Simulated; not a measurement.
The same hydrogenolysis along the group B, Al, Ga.

Gas-phase electronic energies from the program, PBE0-D4/def2-TZVP geometries. CCSD(T)/CBS adds triple-zeta CCSD(T) − MP2 to the extrapolated MP2 energy (def2 sets, frozen cores). This one scheme is used for every species. Functionals use def2-TZVPP. For Ga outer-core shells are correlated without core-valence functions, which leaves a few kJ/mol of doubt a bond. Scalar relativity is left out up to krypton. One conformer a species, not always the lowest.

```
                                  reaction  PBE0-D4 (kJ/mol)  CCSD(T)/CBS(def2) (kJ/mol)
               `CCOBF` + H₂ → `BOCC` + H–F               128                         126
`CC[O][AlH][F]` + H₂ → `CC[O][AlH2]` + H–F               160                         169
`CC[O][GaH][F]` + H₂ → `CC[O][GaH2]` + H–F                76                          80
```

Largest T1 diagnostic: 0.014, for `CC[O][GaH2]`.

Wall times of runs on species here: PBE0-D4/def2-TZVP vibrational analysis (8 runs), 0.15 s to 3.3 min each. They ran on 2 to 4 threads of various Arm Neoverse and Intel Xeon processors (where recorded). Some shared hosts; development build.
